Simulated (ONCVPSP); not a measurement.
**nobelium, ONCV: configuration errors across variants**

| Item | Value |
| --- | --- |
| Element | No (Z = 102) |
| Generator | ONCVPSP 4.0.1 |
| Type | optimised norm-conserving Vanderbilt (ONCV) |
| Functional | LDA (Perdew-Wang 92) |
| Relativity | scalar-relativistic |
| Frozen core | [Xe] 4f14 5d10 5f14 |
| Valence charge | 10 |
| Reference configuration | 6s2 6p6 7s1 7p1 |
| Partial waves | 6s+7s: rc 1.85 bohr, ncon 4, nbas 8, qcut 5 1/bohr, 2 projectors; 6p+7p: rc 2.70 bohr, ncon 5, nbas 9, qcut 5.4 1/bohr, 2 projectors; d scattering state at 0.12 Ha: rc 2.85 bohr, ncon 4, nbas 7, qcut 3.9 1/bohr, 2 projectors, debl 3.9 Ha |
| Local potential | polynomial inside 1.75 bohr (lpopt 4, dvloc0 6 Ha) |
| Core correction | Teter function, fcfact 4.75, rcfact 1.15 |

In the d channel the program set the typed energies aside and used 0.050, 3.950 Ha.

All-electron excitation energies from the reference (eV): (1) 6s2 6p6 7s2 7p0 -3.691; (2) 6s2 6p6 7s1 7p0 3.471; (3) 6s2 6p6 7s0 7p0 16.674; (4) 6s2 6p6 6d1 7s1 7p0 0.228.

Errors AE − PS in meV (a dash: test not solved or not reliable):

| change | (1) | (2) | (3) | (4) | bound ghosts | GHOST(+) flags above zero |
| --- | --- | --- | --- | --- | --- | --- |
| base | +6.0 | +1.4 | +37 | -7.0 | none | none |
| p: rc 1.8 | +5.7 | +1.4 | +36 | -6.6 | none | p |
| p: rc 2.08 | +5.9 | +1.4 | +37 | -6.7 | none | none |
| p: rc 2.26 | +5.9 | +1.4 | +37 | -6.9 | none | none |
| p: rc 2.52 | +6.0 | +1.4 | +37 | -7.0 | none | none |
| p: rc 3.06 | +6.0 | +1.4 | +37 | -7.0 | none | none |
| p: rc 3.3 | +6.0 | +1.3 | +37 | -7.0 | none | none |
| p: rc 3.42 | +6.0 | +1.3 | +36 | -7.0 | none | none |
| p: rc 3.74 | +5.7 | +1.3 | +35 | -7.2 | none | none |
| p: rc 3.9 | +5.5 | +1.3 | +33 | -7.3 | none | none |

(1) Give the same row for: p: rc 2.84.

## Answers

(1) +6.0, +1.4, +37, -6.9; bound ghosts: none; GHOST(+) flags above zero: none.

Cost: 11 timed runs behind this needed 7 to 9.8 s of wall time each (median 9.2 s), on one thread (processor not recorded).
